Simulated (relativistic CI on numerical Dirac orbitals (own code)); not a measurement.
**Calculated levels, No⁸⁸⁺**

These numbers are calculated, not measured: Dirac-Coulomb-Breit CI, KLI orbitals optimised for each configuration, model QED (radiative potential, 1s self-energy scaled to tabulated hydrogen-like ionisation energies), unscaled Slater integrals (own radial code, finite nucleus).

Configuration list (outside the closed core [Ne]): 3s2.3p2, 3s2.3p.3d, 3s.3p3, 3s2.3d2, 3p4, 3s.3p2.3d, 3p2.3d2, 3s.3p.3d2, 3p3.3d, 3s2.3d.4s, 3s2.3d.4p, 3s2.3p.4s, 3s.3p.3d.4s, 3s2.3p.4p, 3p3.4s, 3s.3p.3d.4p. Levels of other configurations are missing.

The lowest level is 3s2.3p2 3P_0, with 67 % of that term; Hund's rules for 3s2.3p2 give 3P with J = 0, in agreement.

| No. | Configuration | Term | J | E (10³ cm⁻¹) | % | Landé g | jj configuration (%) |
| --- | --- | --- | --- | --- | --- | --- | --- |
| 1 | 3s2.3p2 | 3P | 0 | 0.0 | 67 |  | 3p1/2^2 (100) |
| 2 | 3s2.3p2 | 3P | 1 | 14287.9 | 100 | 1.475 | 3p1/2 3p3/2 (100) |
| 3 | 3s2.3p2 | 1D | 2 | 14388.5 | 66 | 1.138 | 3p1/2 3p3/2 (100) |
| 4 | 3s.3p3 | 3P° | 2 | 16654.0 | 48 | 1.460 | 3s 3p3/2 (96) |
| 5 | 3s.3p3 | 1P° | 1 | 16909.8 | 22 | 1.019 | 3s 3p3/2 (68) |
| 6 | 3s2.3p.3d | 3F° | 2 | 16946.2 | 73 | 0.754 | 3p1/2 3d3/2 (97) |
| 7 | 3s2.3p.3d | 3D° | 1 | 17617.3 | 34 | 0.915 | 3p1/2 3d3/2 (68) |
| 8 | 3s.3p2.3d | 3D | 1 | 19375.8 | 48 | 0.460 | 3s 3p1/2^2 3d3/2 (100) |
| 9 | 3s.3p2.3d | 3D | 2 | 19474.0 | 30 | 1.083 | 3s 3p1/2^2 3d3/2 (100) |
| 10 | 3s2.3p.3d | 3P° | 2 | 20064.1 | 47 | 1.266 | 3p1/2 3d5/2 (99) |
| 11 | 3s2.3p.3d | 3F° | 3 | 20097.2 | 47 | 1.084 | 3p1/2 3d5/2 (100) |
| 12 | 3s.3p2.3d | 3D | 3 | 22441.9 | 39 | 1.313 | 3s 3p1/2^2 3d5/2 (100) |
| 13 | 3s.3p2.3d | 3D | 2 | 22625.8 | 26 | 1.031 | 3s 3p1/2^2 3d5/2 (100) |
| 14 | 3s2.3p2 | 3P | 2 | 28787.1 | 65 | 1.303 | 3p3/2^2 (99) |
| 15 | 3s2.3p2 | 1S | 0 | 29035.0 | 66 |  | 3p3/2^2 (99) |
| 16 | 3s.3p3 | 3D° | 2 | 30785.7 | 49 | 1.494 | 3s 3p1/2 3p3/2^2 (93) |
| 17 | 3s.3p3 | 3D° | 3 | 31032.4 | 94 | 1.291 | 3s 3p1/2 3p3/2^2 (94) |
| 18 | 3s.3p3 | 3P° | 0 | 31115.7 | 75 |  | 3s 3p1/2 3p3/2^2 (75) |
| 19 | 3s.3p3 | 1D° | 2 | 31261.4 | 43 | 1.104 | 3s 3p1/2 3p3/2^2 (57) |
| 20 | 3s.3p3 | 3P° | 1 | 31305.0 | 22 | 1.217 | 3s 3p1/2 3p3/2^2 (65) |
| 21 | 3s.3p3 | 3P° | 1 | 31510.3 | 35 | 1.306 | 3s 3p1/2 3p3/2^2 (99) |
| 22 | 3s2.3p.3d | 3F° | 3 | 31715.1 | 48 | 1.056 | 3p3/2 3d3/2 (95) |
| 23 | 3s2.3p.3d | 3P° | 0 | 31870.2 | 75 |  | 3p3/2 3d3/2 (75) |
| 24 | 3s2.3p.3d | 3P° | 1 | 31876.0 | 35 | 1.132 | 3p3/2 3d3/2 (65) |
| 25 | 3s.3p3 | 1D° | 2 | 31905.2 | 33 | 1.041 | 3p3/2 3d3/2 (51) |
| 26 | 3s.3p2.3d | 5F | 2 | 33313.2 | 36 | 1.070 | 3s 3p1/2 3p3/2 3d3/2 (89) |
| 27 | 3s.3p2.3d | 5D | 0 | 33367.8 | 77 |  | 3s 3p1/2 3p3/2 3d3/2 (97) |
| 28 | 3s.3p2.3d | 5D | 1 | 33393.2 | 48 | 1.079 | 3s 3p1/2 3p3/2 3d3/2 (100) |
| 29 | 3s.3p2.3d | 5F | 3 | 33467.3 | 39 | 1.095 | 3s 3p1/2 3p3/2 3d3/2 (99) |
| 30 | 3s.3p2.3d | 3G | 4 | 33684.7 | 33 | 1.115 | 3s 3p1/2 3p3/2 3d3/2 (99) |
| 31 | 3p4 | 3P | 2 | 33707.5 | 32 | 1.251 | 3s 3p1/2 3p3/2 3d3/2 (50) |
| 32 | 3s.3p2.3d | 3F | 2 | 33827.8 | 48 | 0.899 | 3s 3p1/2 3p3/2 3d3/2 (82) |
| 33 | 3p4 | 1S | 0 | 33905.0 | 35 |  | 3p3/2^2 (53) |
| 34 | 3s.3p2.3d | 3D | 3 | 33963.2 | 27 | 1.118 | 3s 3p1/2 3p3/2 3d3/2 (99) |
| 35 | 3s.3p2.3d | 3P | 1 | 34029.3 | 23 | 1.335 | 3s 3p1/2 3p3/2 3d3/2 (99) |
| 36 | 3s.3p2.3d | 3G | 3 | 34056.4 | 31 | 1.030 | 3s 3p1/2 3p3/2 3d3/2 (99) |
| 37 | 3s.3p2.3d | 3D | 1 | 34071.1 | 43 | 1.042 | 3s 3p1/2 3p3/2 3d3/2 (100) |
| 38 | 3s.3p2.3d | 3D | 2 | 34132.6 | 25 | 1.229 | 3s 3p1/2 3p3/2 3d3/2 (80) |
| 39 | 3s2.3p.3d | 3F° | 4 | 34283.3 | 99 | 1.223 | 3p3/2 3d5/2 (99) |
| 40 | 3s2.3d2 | 3F | 2 | 34380.4 | 23 | 0.976 | 3s 3p1/2 3p3/2 3d3/2 (48) |
| 41 | 3s2.3p.3d | 1D° | 2 | 34418.0 | 44 | 1.195 | 3p3/2 3d5/2 (99) |
| 42 | 3s.3p2.3d | 3D | 1 | 34444.5 | 36 | 0.991 | 3s 3p1/2 3p3/2 3d3/2 (99) |
| 43 | 3s2.3d2 | 3P | 0 | 34482.5 | 25 |  | 3d3/2^2 (39) |
| 44 | 3s2.3p.3d | 3D° | 3 | 34647.9 | 67 | 1.203 | 3p3/2 3d5/2 (98) |
| 45 | 3s2.3p.3d | 1P° | 1 | 34790.7 | 61 | 1.066 | 3p3/2 3d5/2 (99) |
| 46 | 3s2.3d2 | 3F | 2 | 34863.6 | 32 | 0.893 | 3s 3p1/2 3p3/2 3d3/2 (49) |
| 47 | 3s2.3d2 | 3P | 0 | 35175.6 | 34 |  | 3d3/2^2 (54) |
| 48 | 3s.3p.3d2 | 5G° | 2 | 36063.1 | 33 | 0.701 | 3s 3p1/2 3d3/2^2 (74) |
| 49 | 3s.3p2.3d | 5D | 4 | 36230.3 | 46 | 1.361 | 3s 3p1/2 3p3/2 3d5/2 (99) |
| 50 | 3p3.3d | 3P° | 0 | 36327.2 | 42 |  | 3p3/2 3d3/2 (64) |
| 51 | 3s.3p.3d2 | 3G° | 3 | 36349.5 | 21 | 0.973 | 3s 3p1/2 3d3/2^2 (73) |
| 52 | 3s.3p.3d2 | 5G° | 2 | 36377.8 | 19 | 0.845 | 3p3/2 3d3/2 (54) |
| 53 | 3p3.3d | 3D° | 1 | 36442.1 | 29 | 1.003 | 3p3/2 3d3/2 (80) |
| 54 | 3s.3p2.3d | 3P | 2 | 36489.5 | 33 | 1.339 | 3s 3p1/2 3p3/2 3d5/2 (96) |
| 55 | 3s.3p2.3d | 3G | 5 | 36511.1 | 64 | 1.241 | 3s 3p1/2 3p3/2 3d5/2 (100) |
| 56 | 3p3.3d | 3F° | 3 | 36587.0 | 20 | 1.027 | 3p3/2 3d3/2 (72) |
| 57 | 3s.3p2.3d | 3F | 3 | 36603.5 | 37 | 1.306 | 3s 3p1/2 3p3/2 3d5/2 (98) |
| 58 | 3s.3p2.3d | 3D | 3 | 36730.8 | 61 | 1.253 | 3s 3p1/2 3p3/2 3d5/2 (95) |
| 59 | 3s.3p2.3d | 3P | 1 | 36768.3 | 32 | 1.157 | 3s 3p1/2 3p3/2 3d5/2 (99) |
| 60 | 3s.3p2.3d | 3F | 4 | 36786.3 | 42 | 1.152 | 3s 3p1/2 3p3/2 3d5/2 (95) |
| 61 | 3s.3p2.3d | 1D | 2 | 36833.8 | 34 | 1.094 | 3s 3p1/2 3p3/2 3d5/2 (97) |
| 62 | 3s.3p.3d2 | 3D° | 1 | 36892.8 | 33 | 0.787 | 3s 3p1/2 3d3/2^2 (97) |
| 63 | 3s.3p2.3d | 3D | 3 | 36893.1 | 35 | 1.154 | 3s 3p1/2 3p3/2 3d5/2 (81) |
| 64 | 3s.3p.3d2 | 3P° | 0 | 36919.1 | 34 |  | 3s 3p1/2 3d3/2^2 (64) |
| 65 | 3s.3p2.3d | 3F | 4 | 36922.3 | 52 | 1.145 | 3s 3p1/2 3p3/2 3d5/2 (82) |
| 66 | 3s.3p2.3d | 3D | 1 | 36952.6 | 27 | 1.093 | 3s 3p1/2 3p3/2 3d5/2 (81) |
| 67 | 3s.3p.3d2 | 3P° | 1 | 36997.5 | 22 | 1.077 | 3s 3p1/2 3d3/2^2 (83) |
| 68 | 3s.3p.3d2 | 3D° | 2 | 37046.4 | 24 | 1.103 | 3s 3p1/2 3d3/2^2 (81) |
| 69 | 3s.3p2.3d | 3P | 2 | 37096.7 | 20 | 1.163 | 3s 3p1/2 3p3/2 3d5/2 (68) |
| 70 | 3s.3p2.3d | 1F | 3 | 37119.4 | 29 | 1.122 | 3s 3p1/2 3p3/2 3d5/2 (81) |

Energies count from the lowest computed level; ° marks odd parity. Filled j subshells are mostly left out of the jj labels.

The mean weight of the leading LS term, summed over parents, in these 70 levels is 43 %, and that of the leading jj configuration (from the same eigenvectors) 85 %, so jj coupling describes them better and the LS labels are nominal.

At this charge energies of transitions that change n are usually good to better than 1 %, and those within a shell (Δn = 0) to a few per cent.

LS names give the leading component of a level, which can be under half, so a name can repeat, a term be missing and a line seem to break the LS rules.

The run behind this needed 0.51 s on one thread (processor not recorded).
